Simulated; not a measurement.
Reaction (formal exchange of groups at the Al–N bond): `[AlH2][NH][AlH2]` + `CC1=CN1` → `CC1=[C]([AlH2])N1` + `[NH2][AlH2]`

Computed with an electronic-structure code on PBE0-D4/def2-TZVP structures; ΔE is electronic, products minus reactants. CCSD(T)/CBS is the MP2 limit (def2-TZVPP, def2-QZVPP) plus CCSD(T) − MP2 in def2-TZVPP, frozen cores. This one scheme is used for every species. Functionals use def2-TZVPP. B3LYP here is the variant with VWN-RPA as its local correlation; programs differ in this.

```tsv
level	ΔE (kcal/mol)	difference from CCSD(T)/CBS
PBE-D4	6.1	-3.0
r2SCAN-D4	6.8	-2.3
PBE0-D4	7.4	-1.7
B3LYP-D4	7.5	-1.6
ωB97X-V	9.0	-0.1
ωB97M-V	9.0	-0.1
B2PLYP	8.2	-0.9
PBE	6.1	-3.0
r2SCAN	6.8	-2.3
PBE0	7.4	-1.7
B3LYP	7.5	-1.6
HF/def2-TZVPP	9.1	0.0
MP2/def2-TZVPP	9.2	0.1
SCS-MP2/def2-TZVPP	9.6	0.5
CCSD/def2-TZVPP	9.7	0.6
CCSD(T)/def2-TZVPP	9.3	0.2
HF/def2-QZVPP	9.2	0.1
MP2/def2-QZVPP	9.1	0.0
SCS-MP2/def2-QZVPP	9.5	0.4
HF/CBS(def2)	9.2	0.1
MP2/CBS(def2)	8.9	-0.2
CCSD/CBS(def2)	9.5	0.4
CCSD(T)/CBS	9.1	0
```

Largest T1 diagnostic among the species: 0.013.

From PBE to PBE0 (25 % exact exchange), in def2-TZVPP and without D4, ΔE moves by +1.3 kcal/mol.

CCSD(T)/CBS has its own doubt, a few kJ/mol and more with outer-core shells, so smaller differences from it don't rank the levels.

Wall times of runs on species here (6 to 11 atoms): PBE-D4/def2-TZVPP single point (4 runs), 1.7 to 11 s each on 2 to 4 threads; CCSD(T)/def2-QZVPP single point, 77 s on 2 threads. They ran on various Arm Neoverse and Intel Xeon processors (where recorded). Some hosts were shared with other jobs. The program was a development build.
